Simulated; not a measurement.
The numbers below are computed, except where a source is named.
All-electron atom: the polonium ion Po3+ in [Xe] 4f14 5d9 6s2 6p1 5f1 (not the ground configuration).

Code: a radial shooting solver on a logarithmic mesh with Libxc functionals. Model: Dirac Kohn-Sham, PBE, spin-unpolarised, spherical densities, finite nucleus; open shells fill j = l - 1/2 first; Fermi nuclear charge, rms radius 5.5628 fm.

Energy parts (eV):
part                       energy
total                  -605091.16
kinetic                 710029.02
electron-nucleus      -1533099.29
Hartree                 229018.43
exchange-correlation    -11039.33

Orbitals (lengths in bohr, moments of r in powers of bohr):
orbital  occ.  eigenvalue (eV)      <r>
1s1/2       2        -93072.47  0.01554
2s1/2       2        -16814.49  0.06468
2p1/2       2        -16172.42  0.05291
2p3/2       4        -13716.30  0.06208
3s1/2       2        -4108.417   0.1681
3p1/2       2        -3816.002   0.1587
3p3/2       4        -3264.167   0.1754
3d3/2       4        -2783.531   0.1521
3d5/2       6        -2666.979   0.1571
4s1/2       2        -983.6570   0.3700
4p1/2       2        -855.5388   0.3704
4p3/2       4        -718.6162   0.4052
4d3/2       4        -509.8388   0.4078
4d5/2       6        -484.2794   0.4188
4f5/2       6        -212.7406   0.4257
4f7/2       8        -206.7551   0.4317
5s1/2       2        -207.2486   0.8079
5p1/2       2        -161.9177   0.8556
5p3/2       4        -134.4493   0.9405
5d3/2       4         -69.8144    1.124
5d5/2       5         -66.1853    1.159
5f5/2       1         -13.9590    2.786
5f7/2       0         -13.8481    2.825
6s1/2       2         -46.7000    1.884
6p1/2       1         -35.2707    2.140
6p3/2       0         -31.2620    2.351
6d3/2       0         -17.9937    3.251
6d5/2       0         -17.5972    3.326
7s1/2       0         -17.8271    4.015

The highest occupied level is 5f5/2 at -13.959 eV. The configuration is held as typed, so some empty levels lie below it. Summed over all electrons, <r^2> = 49.96 bohr^2, which gives a Langevin (diamagnetic) susceptibility term of -39.6 x 10^-6 cm^3/mol.

Run time: the calculation behind this needed 0.26 s of wall time on one thread (processor not recorded).
